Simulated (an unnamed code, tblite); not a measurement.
Species of one formula, C₂H₇BO (singlet), each relaxed with PBE-D4/def2-SVP in the unnamed code.

The xTB rows come from tblite. HSE06 is defined as in plane-wave codes, on full-range PBE exchange. Correlated methods freeze 4 core orbitals.

Other spin states weren't relaxed.

A: BMe2(OH) (C2H7BO)

B: BH2(OEt) (C2H7BO)

Q: Estimate which lies lowest at each level, and how far above it the others are (kJ/mol).

A: 
```json
{"level": "GFN1-xTB", "A": "0.0", "B": "167.5"}
{"level": "GFN2-xTB", "A": "14.1", "B": "0.0"}
{"level": "HF/STO-3G", "A": "0.0", "B": "77.6"}
{"level": "HF/def2-TZVP", "A": "0.0", "B": "116.5"}
{"level": "PBE-D4/def2-SVP", "A": "0.0", "B": "128.9"}
{"level": "PBE-D4/def2-TZVP", "A": "0.0", "B": "133.6"}
{"level": "r2SCAN-D4/def2-TZVP", "A": "0.0", "B": "137.7"}
{"level": "PBE0-D4/def2-SVP", "A": "0.0", "B": "133.9"}
{"level": "PBE0-D4/def2-TZVP", "A": "0.0", "B": "135.9"}
{"level": "HSE06-D4/def2-TZVP", "A": "0.0", "B": "136.0"}
{"level": "BHLYP-D4/def2-TZVP", "A": "0.0", "B": "126.8"}
{"level": "ωB97M-V/def2-TZVP", "A": "0.0", "B": "134.0"}
{"level": "RPA@PBE/def2-TZVP", "A": "0.0", "B": "115.4"}
{"level": "MP2/def2-TZVP", "A": "0.0", "B": "134.0"}
{"level": "CCSD/def2-TZVP", "A": "0.0", "B": "127.7"}
{"level": "CCSD(T)/def2-TZVP", "A": "0.0", "B": "127.1"}
```
Point groups (tolerance 0.1 Å): A not assigned, B not assigned.

Timing (inputs of 11 atoms): wall time on Arm Neoverse V2. For example: CCSD(T)/def2-TZVP single point in the unnamed code (2 runs), 28 s each on 2 threads. Each time covers all that its run computed. The hosts were shared, and the unnamed code was a development build.
